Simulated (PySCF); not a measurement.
Geometry:
```
atom   x (Å)   y (Å)   z (Å)
  C1   0.902   2.475   1.357
 Si2   0.925   1.401  -0.223
 Si3  -1.182   1.389  -1.240
  N4  -1.911  -0.148  -0.983
  C5  -2.003  -0.820   0.300
 Si6  -0.565  -2.062   0.607
 Si7   1.416  -0.811   0.455
  P8   2.884  -1.722  -0.997
  H9   0.175   2.102   2.073
 H10   1.870   2.486   1.850
 H11   0.638   3.503   1.130
 H12   1.974   1.988  -1.085
 H13  -2.084   2.418  -0.688
 H14  -1.193   1.511  -2.700
 H15  -2.073  -0.773  -1.753
 H16  -2.970  -1.329   0.366
 H17  -2.008  -0.052   1.076
 H18  -0.851  -2.730   1.884
 H19  -0.707  -3.106  -0.423
 H20   2.169  -0.937   1.725
 H21   1.997  -1.731  -2.057
 H22   2.585  -3.031  -0.674
```

Calculated, not measured (PySCF 2.14): shieldings: GIAO PBE0/pcSseg-1, geometry: GFN2-xTB. No solvent model, fast rotation and ring inversion assumed for equivalent nuclei, a single conformation, relativity neglected.

Question: Predict the 2D correlation tables (HSQC, COSY, HMBC).

Answer: 

HSQC (one-bond C–H):
```tsv
δH	δC
3.23 (H16)	31.5 (C5)
2.18 (H17)	31.5 (C5)
0.41 (H9/H10/H11)	-4.8 (C1)
```

COSY cross peaks (H two or three bonds apart, from the bond graph; peaks can be absent where the dihedral angle is near 90°):
```tsv
δH	δH
5.29 (H13)	5.17 (H14)
5.29 (H13)	3.76 (H12)
5.17 (H14)	3.76 (H12)
4.10 (H18)	3.97 (H20)
4.10 (H18)	3.59 (H19)
4.10 (H18)	3.23 (H16)
4.10 (H18)	2.18 (H17)
3.97 (H20)	3.76 (H12)
3.97 (H20)	3.59 (H19)
3.97 (H20)	1.14 (H21/H22)
3.76 (H12)	0.41 (H9/H10/H11)
3.59 (H19)	3.23 (H16)
3.59 (H19)	2.18 (H17)
3.23 (H16)	2.18 (H17)
```

HMBC (two and three bonds, from the bond graph):
```tsv
δH	δC
5.29 (H13)	31.5 (C5), -4.8 (C1)
5.17 (H14)	31.5 (C5), -4.8 (C1)
4.10 (H18)	31.5 (C5)
3.97 (H20)	31.5 (C5), -4.8 (C1)
3.76 (H12)	-4.8 (C1)
3.59 (H19)	31.5 (C5)
```

δ = σ(ref) − σ, references computed at the same level: $^{1}$H (σ = 31.72 ppm), $^{13}$C (σ = 186.93 ppm) against TMS.

OH/NH shifts are gas-phase values; hydrogen bonding in solution moves them, usually downfield. Shifts are as computed. Against solution values, carbons near 30 ppm lie about +3 ppm off and those near 130 ppm about +5 ppm. Of 1309 compounds with measured shifts, 239 miss one by over three times the rms of a fit or turn the order of signals round; such compounds aren't used in these exercises.

Cost: the PBE0/pcSseg-1 NMR shielding run behind this (22 atoms in its input) took 84 s (wall time) on one thread of Arm Neoverse V1, with a peak memory of 1.1 GiB. The host was shared, so the time is rough.
